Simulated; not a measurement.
The numbers below are computed, except where a source is named.
Cu II, 28 electrons, occupied as [Ar] 3d10. Level of theory: Dirac Kohn-Sham, PBEsol, spin-unpolarised, spherical densities, point nucleus; speed of light set to 411.108 atomic units (3 times the physical value, a model run) (a radial shooting solver on a logarithmic mesh with Libxc functionals).

Normalised radial functions P(r) = r R(r) (large component), r in bohr:

r,3s1/2,3p1/2,3d3/2
0.002501,0.0840,0.0017,0.0000
0.003205,0.1053,0.0027,0.0000
0.004107,0.1313,0.0044,0.0000
0.005221,0.1613,0.0070,0.0000
0.00669,0.1976,0.0111,0.0001
0.008573,0.2388,0.0177,0.0001
0.0109,0.2820,0.0275,0.0003
0.01397,0.3272,0.0431,0.0006
0.0179,0.3676,0.0666,0.0012
0.02293,0.3947,0.1015,0.0024
0.02916,0.3966,0.1497,0.0047
0.03736,0.3585,0.2180,0.0093
0.04788,0.2639,0.3070,0.0177
0.06135,0.1016,0.4140,0.0331
0.07799,-0.1166,0.5235,0.0591
0.09995,-0.3757,0.6178,0.1037
0.1281,-0.6032,0.6518,0.1745
0.1641,-0.7011,0.5733,0.2792
0.2086,-0.5800,0.3490,0.4154
0.2674,-0.1924,-0.0400,0.5849
0.3426,0.3859,-0.5234,0.7605
0.4356,0.9400,-0.9544,0.9014
0.5582,1.2782,-1.2122,0.9768
0.7153,1.2576,-1.1979,0.9580
0.9166,0.9531,-0.9566,0.8554
1.165,0.5743,-0.6331,0.7075
1.493,0.2618,-0.3340,0.5385
1.913,0.0878,-0.1376,0.3775
2.452,0.0203,-0.0420,0.2397
3.117,0.0032,-0.0093,0.1365
3.994,0.0003,-0.0012,0.0646

3s1/2: eigenvalue -119.57 eV, 2 radial nodes at r = 0.0691, 0.292 bohr, <r> = 0.723 bohr, 90 % of the charge inside 1.09 bohr. 3p1/2: eigenvalue -79.800 eV, 1 radial node at r = 0.262 bohr, <r> = 0.754 bohr, 90 % of the charge inside 1.17 bohr. 3d3/2: eigenvalue -13.742 eV, 0 radial nodes, <r> = 1.01 bohr, 90 % of the charge inside 1.81 bohr.

Cost: the run behind this took 0.11 s of wall time on one thread (processor not recorded).
